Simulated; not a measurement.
Compare A (`[OH][Ga]([OH])[CH2]F`) with its isomer B (`O[CH2][Ga]([OH])[F]`).

Program: an electronic-structure code. Geometries: PBE0-D4/def2-TZVP. ΔE: electronic, gas phase. CCSD(T)/CBS adds triple-zeta CCSD(T) − MP2 to the extrapolated MP2 energy (def2 sets, frozen cores). DFT in def2-TZVPP. B3LYP here is the variant with VWN-RPA as its local correlation; programs differ in this. For Ga outer-core shells are correlated without core-valence functions, which leaves a few kJ/mol of doubt a bond. Scalar relativity is left out up to krypton. One conformer a species, not always the lowest.

**Question.** Which is lower in electronic energy at CCSD(T)/CBS, and by how much? (An estimate is asked.)

**Answer.** The calculation gave: B, by 23.3 kJ/mol.

**Question.** Give E(B) − E(A) in kJ/mol with CCSD/def2-TZVPP, CCSD(T)/def2-TZVPP, B3LYP, r2SCAN-D4, MP2/def2-TZVPP, PBE-D4, ωB97M-V. (Best estimate.)

**Answer.** The calculation gave: CCSD/def2-TZVPP -23.3, CCSD(T)/def2-TZVPP -23.9, B3LYP -25.3, r2SCAN-D4 -27.4, MP2/def2-TZVPP -26.2, PBE-D4 -28.3, ωB97M-V -25.0. None reverses the order clearly.

Largest T1 diagnostic: 0.014.

Wall-clock times of runs on species here (9 atoms): PBE-D4/def2-TZVPP single point (2 runs), 1.9 s each; CCSD(T)/def2-TZVPP single point (2 runs), 2.6 min each. They ran on 4 threads of Arm Neoverse V2. The hosts were shared with other jobs. The program was a development build.
